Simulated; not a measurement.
Results at the PBE0-D4/def2-TZVP geometry: HOMO–LUMO gap (B3LYP/def2-TZVPP) 5.82 eV; size of the dipole moment (B3LYP/def2-TZVPP) 1.93 D; LUMO energy (PBE/def2-TZVPP) -1.55 eV.

Each molecule was computed in one conformer, which needn't be the lowest.

Question: Which molecule gave them?
A. `C=CC(O)F`
B. `C=C=C(O)[SiH2]O`
C. `BSC(=C)[SiH3]`
D. `B[CH2][GeH2][NH2]`

Answer: B. The others give `C=CC(O)F`: 7.40, 2.10, -1.47; `B[CH2][GeH2][NH2]`: 6.10, 2.15, -1.86; `BSC(=C)[SiH3]`: 5.51, 1.20, -2.42.

B3LYP here is the variant with VWN-RPA as its local correlation; programs differ in this.

Wall-clock times of runs on species here: PBE0-D4/def2-TZVP relaxation (4 runs), 18 to 73 s each. They ran on 4 threads of various Arm Neoverse and Intel Xeon processors. Shared hosts; development build.
